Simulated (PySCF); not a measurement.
Isomers of C4H6F3P, mass 142.016 u with the commonest isotopes. Method: B3LYP/def2-SVPD in PySCF (dipole) on a GFN2-xTB geometry, gas phase. One conformer each, none proved a minimum here; rigid rotors.

Question: Order these by rotational constant B, largest first.
A. `[CH3:1][CH2:2]/[CH:3]=[P:4]\[C:5]([F:6])([F:7])[F:8]` with C1–C2–C3–P4 -112°
B. `[F:1][C:2]([F:3])([F:4])[P:5]1[CH2:6][CH2:7][CH2:8]1` with C2–P5–C6–C7 87°, P5–C6–C7–C8 9°, C6–C7–C8–P5 -9°, C2–P5–C8–C7 -87°
C. `[CH3:1]/[CH:2]=[P:3]/[CH2:4][C:5]([F:6])([F:7])[F:8]` with C2–P3–C4–C5 86°

Answer: B (1350 MHz), A (1172 MHz), C (938.4 MHz).

Question: Order these by out-of-plane moment Σ m c² = (Ia + Ib − Ic)/2, smallest first.
A. `[F:1][C:2]([F:3])([F:4])[P:5]1[CH2:6][CH2:7][CH2:8]1` with C2–P5–C6–C7 87°, P5–C6–C7–C8 9°, C6–C7–C8–P5 -9°, C2–P5–C8–C7 -87°
B. `[CH3:1][CH2:2]/[CH:3]=[P:4]\[C:5]([F:6])([F:7])[F:8]` with C1–C2–C3–P4 -112°
C. `[CH3:1]/[CH:2]=[P:3]/[CH2:4][C:5]([F:6])([F:7])[F:8]` with C2–P3–C4–C5 86°

Answer: C (51.89 u·Å²), B (58.50 u·Å²), A (86.90 u·Å²).

Question: Order these by rotational constant A, smallest first.
A. `[CH3:1]/[CH:2]=[P:3]/[CH2:4][C:5]([F:6])([F:7])[F:8]` with C2–P3–C4–C5 86°
B. `[CH3:1][CH2:2]/[CH:3]=[P:4]\[C:5]([F:6])([F:7])[F:8]` with C1–C2–C3–P4 -112°
C. `[F:1][C:2]([F:3])([F:4])[P:5]1[CH2:6][CH2:7][CH2:8]1` with C2–P5–C6–C7 87°, P5–C6–C7–C8 9°, C6–C7–C8–P5 -9°, C2–P5–C8–C7 -87°

Answer: B (2677 MHz), C (2870 MHz), A (3513 MHz).

```tsv
SMILES	point group	Ia (u·Å²)	Ib (u·Å²)	Ic (u·Å²)	κ	μa (D)	μb (D)	μc (D)
C/C=P/CC(F)(F)F	C1	143.87	538.54	578.62	-0.95	2.06	0.11	1.66
FC(F)(F)P1CCC1	Cs	176.11	374.25	376.57	-0.99	2.82	0.00	0.24
CC/C=P\C(F)(F)F	C1	188.81	431.30	503.09	-0.80	2.84	0.49	0.31
```

Time and hardware: 3 timed runs behind this (TDDFT B3LYP/def2-SVPD; inputs of 14 atoms) took 36 s to 2 min of wall time each, on one thread of Arm Neoverse V1 (where recorded). Some hosts were shared with other jobs.
